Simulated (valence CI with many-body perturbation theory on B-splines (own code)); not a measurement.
**Pa LXXVIII: electric-dipole lines**

Method: configuration interaction combined with many-body perturbation theory (CI+MBPT): four valence electrons over a frozen Dirac-Fock core [Ne], a basis of 11 s, 11 p, 10 d, 8 f, 5 g, 2 h functions for each j, with the one-electron correlation potential Σ1, the two-electron term Σ2, the three-electron term Σ3, Breit, model QED; selected CI, second order for the rest, scaled by the run's own slope (own B-spline code, finite nucleus).

The last digits are not significant, and no measured levels were compared; by estimate large intervals hold to a few tenths of a per cent, small ones and those within an open d or f shell to about a per cent. Among the levels kept, up to 600 cm⁻¹ of a level comes from second order outside the variational space, and about a tenth of that is noise between levels of different J, which matters for small intervals.

Lines 151 to 200 of 553 in falling wavelength, among levels below 287.71 Ry, chosen from the strongest by gf and those to the six lowest levels. Wavelengths and rates use the calculated energies. Electric multipoles are in the length gauge with retardation, E1 and E2 with the static RPA response of the core. Weak lines are less certain than strong ones. Lines between different terms over intervals too small for the method are left out, as are lines whose strength nearly cancels. The highest levels of a list are the least certain.

Levels are named by their leading jj configuration (3d3/2^4 stands for four electrons in 3d with j = 3/2), which in mixed levels can hold well under half, so a name can repeat and another be missing. Letters in brackets count levels of one name in rising energy.

```csv
λ vac (nm),Upper,Lower,A (s⁻¹),S (a.u.)
2.368,(3p1/2^2 3d3/2 3d5/2) J=4,(3p1/2^2 3p3/2 3d3/2) J=3,4.62e+11,2.72e-02
2.367,(3s 3p3/2^2 3d5/2) J=3 [b],(3s 3p3/2^3) J=2,2.17e+11,9.96e-03
2.367,(3s 3p1/2^2 3d5/2) J=3,(3s 3p1/2^2 3p3/2) J=2,6.80e+11,3.12e-02
2.367,(3p1/2^2 3d3/2 3d5/2) J=1,(3p1/2^2 3p3/2 3d3/2) J=1,3.09e+11,6.06e-03
2.366,(3s 3p3/2^2 3d5/2) J=2 [a],(3s 3p3/2^3) J=2,1.17e+12,3.83e-02
2.363,(3s 3p1/2 3p3/2 3d5/2) J=1 [c],(3s 3p1/2 3p3/2^2) J=1 [a],6.59e+11,1.29e-02
2.362,(3p1/2^2 3p3/2 3d5/2) J=3,(3p1/2^2 3p3/2^2) J=2,9.02e+11,4.11e-02
2.361,(3s 3p1/2 3p3/2 3d5/2) J=2 [b],(3s 3p1/2 3p3/2^2) J=3,2.08e+11,6.76e-03
2.361,(3s 3p1/2 3d5/2^2) J=0,(3s 3p1/2 3p3/2 3d5/2) J=1 [b],1.02e+12,6.62e-03
2.361,(3s 3p1/2 3p3/2 3d5/2) J=2 [c],(3s 3p1/2 3p3/2^2) J=1 [a],8.61e+11,2.79e-02
2.360,(3s 3p1/2 3d3/2 3d5/2) J=4 [a],(3s 3p1/2 3p3/2 3d3/2) J=3 [a],5.87e+11,3.43e-02
2.353,(3s 3p1/2 3d5/2^2) J=2 [a],(3s 3p1/2 3p3/2 3d5/2) J=3 [a],2.40e+11,7.72e-03
2.353,(3s 3p1/2 3d3/2 3d5/2) J=2 [d],(3s 3p1/2 3p3/2 3d3/2) J=1 [b],5.33e+11,1.72e-02
2.353,(3s 3p1/2 3p3/2 3d5/2) J=3 [a],(3s 3p1/2 3p3/2^2) J=2 [a],1.06e+12,4.76e-02
2.353,(3s 3p1/2 3d3/2 3d5/2) J=3 [a],(3s 3p1/2 3p3/2 3d3/2) J=2 [a],7.22e+11,3.25e-02
2.351,(3s 3p1/2 3d3/2 3d5/2) J=5,(3s 3p1/2 3p3/2 3d3/2) J=4,7.52e+11,5.31e-02
2.351,(3p1/2^2 3d5/2^2) J=2,(3s 3p1/2 3d3/2 3d5/2) J=2 [b],4.40e+11,1.41e-02
2.349,(3s^2 3d3/2 3d5/2) J=1,(3s^2 3p3/2 3d3/2) J=0,4.69e+11,9.01e-03
2.348,(3s 3p1/2 3d5/2^2) J=3 [a],(3s 3p1/2 3p3/2 3d5/2) J=4 [b],1.43e+11,6.40e-03
2.346,(3s^2 3d3/2 3d5/2) J=1,(3s^2 3p3/2 3d3/2) J=1,4.35e+11,8.32e-03
2.346,(3s 3p1/2 3p3/2 3d5/2) J=2 [c],(3s 3p1/2 3p3/2^2) J=2 [b],3.22e+11,1.03e-02
2.345,(3s 3p1/2 3p3/2 3d5/2) J=3 [d],(3s 3p1/2 3p3/2^2) J=2 [b],1.02e+12,4.54e-02
2.345,(3s 3p1/2 3p3/2 3d5/2) J=1 [b],(3s 3p1/2 3p3/2^2) J=0,5.30e+11,1.01e-02
2.344,(3s 3p3/2^2 3d5/2) J=2 [c],(3s 3p3/2^3) J=1,1.72e+12,5.47e-02
2.343,(3s 3p1/2 3d3/2 3d5/2) J=4 [c],(3s 3p1/2 3p3/2 3d3/2) J=3 [c],3.28e+11,1.87e-02
2.340,(3s 3p1/2 3d3/2 3d5/2) J=2 [a],(3s 3p1/2 3p3/2 3d3/2) J=2 [a],3.31e+11,1.05e-02
2.335,(3s 3p1/2 3d3/2 3d5/2) J=1 [a],(3s 3p1/2 3p3/2 3d3/2) J=1 [a],4.07e+11,7.68e-03
2.334,(3s 3p1/2 3d3/2 3d5/2) J=4 [b],(3s 3p1/2 3p3/2 3d3/2) J=4,1.25e+11,7.06e-03
2.331,(3s 3p1/2 3d5/2^2) J=1 [b],(3s 3p1/2 3p3/2 3d5/2) J=2 [c],3.93e+11,7.38e-03
2.329,(3p1/2^2 3d3/2 3d5/2) J=3,(3s 3p1/2 3d3/2^2) J=2 [a],3.08e+11,1.34e-02
2.329,(3s 3p1/2 3d5/2^2) J=1 [b],(3s 3p1/2 3p3/2 3d5/2) J=1 [c],4.17e+11,7.81e-03
2.325,(3s^2 3d3/2 3d5/2) J=4,(3s^2 3p3/2 3d3/2) J=3,9.15e+11,5.11e-02
2.325,(3p1/2^2 3d3/2 3d5/2) J=1,(3p1/2^2 3p3/2 3d3/2) J=0,3.14e+11,5.84e-03
2.324,(3s^2 3p3/2 3d5/2) J=3,(3s^2 3p3/2^2) J=2,1.61e+12,7.01e-02
2.324,(3s 3p1/2 3d5/2^2) J=3 [a],(3s 3p1/2 3p3/2 3d5/2) J=3 [b],7.96e+11,3.45e-02
2.323,(3p1/2^2 3d5/2^2) J=4,(3s 3p1/2 3d3/2 3d5/2) J=3 [a],1.36e+11,7.58e-03
2.322,(3s 3p1/2 3d3/2 3d5/2) J=1 [a],(3s 3p1/2 3p3/2 3d3/2) J=0 [a],4.83e+11,8.96e-03
2.322,(3p1/2^2 3d5/2^2) J=0,(3p1/2^2 3p3/2 3d5/2) J=1,1.34e+12,8.27e-03
2.321,(3s^2 3d5/2^2) J=0,(3s^2 3p3/2 3d5/2) J=1,2.15e+12,1.33e-02
2.313,(3s 3p1/2 3d5/2^2) J=2 [b],(3s 3p1/2 3p3/2 3d5/2) J=2 [b],5.22e+11,1.59e-02
2.313,(3p1/2^2 3d5/2^2) J=4,(3p1/2^2 3p3/2 3d5/2) J=4,2.87e+11,1.58e-02
2.308,(3s 3p1/2 3p3/2 3d5/2) J=4 [c],(3s 3p1/2 3p3/2^2) J=3,6.84e+11,3.73e-02
2.308,(3s 3p1/2 3d3/2 3d5/2) J=2 [b],(3s 3p1/2 3p3/2 3d3/2) J=1 [a],2.70e+11,8.17e-03
2.302,(3s 3p1/2 3d5/2^2) J=2 [a],(3s 3p1/2 3p3/2 3d5/2) J=2 [a],1.09e+12,3.27e-02
2.300,(3s 3p1/2 3d5/2^2) J=5,(3s 3p1/2 3p3/2 3d5/2) J=5,4.20e+11,2.77e-02
2.299,(3s 3p1/2 3d3/2 3d5/2) J=4 [c],(3s 3p1/2 3p3/2 3d3/2) J=3 [b],5.00e+11,2.70e-02
2.298,(3s^2 3d5/2^2) J=2,(3s^2 3p3/2 3d5/2) J=2,1.24e+12,3.72e-02
2.295,(3s^2 3d5/2^2) J=4,(3s^2 3p3/2 3d5/2) J=4,4.86e+11,2.61e-02
2.292,(3s 3p1/2 3p3/2 3d5/2) J=3 [b],(3s 3p1/2 3p3/2^2) J=2 [a],1.68e+11,6.98e-03
2.290,(3s 3p3/2^2 3d5/2) J=3 [c],(3s 3p3/2^3) J=2,1.32e+12,5.47e-02
```

Cost: the run behind this took 66 s of wall time on one thread of AMD EPYC 9R45 (Zen 5). The host was shared with other jobs.
